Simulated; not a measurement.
Results of a calculation; reference values are marked as such.
Polarisability of neutral einsteinium, [Rn] 5f11 7s2, at imaginary frequency. Code: a radial shooting solver on a logarithmic mesh with Libxc functionals. Model: scalar-relativistic Kohn-Sham, LDA (Slater exchange, VWN5 correlation), spin-polarised, spherical densities, finite nucleus; open shells are filled with parallel spins first (spin-orbit coupling, left out, can overturn this in heavy ions); Fermi nuclear charge, rms radius 5.85 fm (estimated from 0.836 A^(1/3) + 0.57 fm). Response by self-consistent Sternheimer equations with the Hartree and adiabatic LDA kernel, the relativistic mass of each level held fixed and spin-orbit coupling left out.

w (hartree)  alpha1(iw) (bohr^3)
0.00266                    113.6
0.0143                     112.5
0.0360                     107.1
0.0697                     92.95
0.118                      70.66
0.186                      47.67
0.280                      30.19
0.413                      18.99
0.605                      12.22
0.892                      7.970
1.35                       5.063
2.12                       2.957
3.59                       1.479
6.94                      0.5590
17.5                      0.1232

Static values: alpha1 = 113.6 bohr^3 (16.83 angstrom^3; uncoupled 205.4). C6 = 1596, triple-dipole C9 = 127200 atomic units. One-pole (London) frequency 4 C6 / (3 alpha1^2) = 0.165 hartree, against 0.142 for minus the highest occupied eigenvalue. Recommended static value: 118 bohr^3 (Schwerdtfeger and Nagle, 2023 table).

The run behind this took 2.8 s (wall time) on one thread (processor not recorded).
